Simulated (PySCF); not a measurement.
CF3, charge +1, singlet, at a GFN2-xTB geometry (a state made from the parent by changing its charge); HF/6-311G** in PySCF.

This input is right and runs as meant.

PySCF was given this input:
```python
from pyscf import gto, scf

mol = gto.Mole()
mol.atom = '''
F 
C  1 1.237248
F  2 1.237248 1 120.000000
F  2 1.237248 1 120.000000 3 -180.000000
'''
mol.basis = '6-311g**'
mol.charge = 1
mol.verbose = 4
mol.build()

mf = scf.RHF(mol)
mf.kernel()
mf.analyze()
```

It converges to -335.89494 Eh.

Edit:
```diff
 mol.basis = '6-311g**'
-mol.charge = 1
+mol.charge = 2
 mol.build()
```

Problem. What does the program do after this edit?

Solution. The charge was typed as 2. The program stops before any SCF cycle: `RuntimeError: Electron number 31 and spin 0 are not consistent`.

Edit:
```diff
 mol.basis = '6-311g**'
-mol.charge = 1
 mol.build()
```

Problem. Predict the outcome of the edited job.

Solution. The charge was left out. The program stops before any SCF cycle: `RuntimeError: Electron number 33 and spin 0 are not consistent`.

Edit:
```diff
 F  2 1.237248 1 120.000000
-F  2 1.237248 1 120.000000 3 -180.000000
+F  2 1.237248 2 120.000000 3 -180.000000
 '''
```

Problem. Predict the outcome of the edited job.

Solution. Row 4 names one atom for both the bond and the angle. The program stops before any SCF cycle: `numpy.linalg.LinAlgError: A singular matrix detected: slice(s) [0] are singular.`.

Edit:
```diff
 mol.charge = 1
+mol.spin = 2
 mol.build()
-mf = scf.RHF(mol)
+mf = scf.UHF(mol)
 mf.kernel()
```

Problem. What happens when this is run?

Solution. The spin was typed as 2, another state of the same parity. The run ends without an error, but with the wrong result: -335.54149 Eh against -335.89494 Eh for the correct input (221.8 kcal/mol). Signs: electrons (alpha, beta) 17, 15 in place of 16, 16; <S^2> 2.04 in place of 0.00.
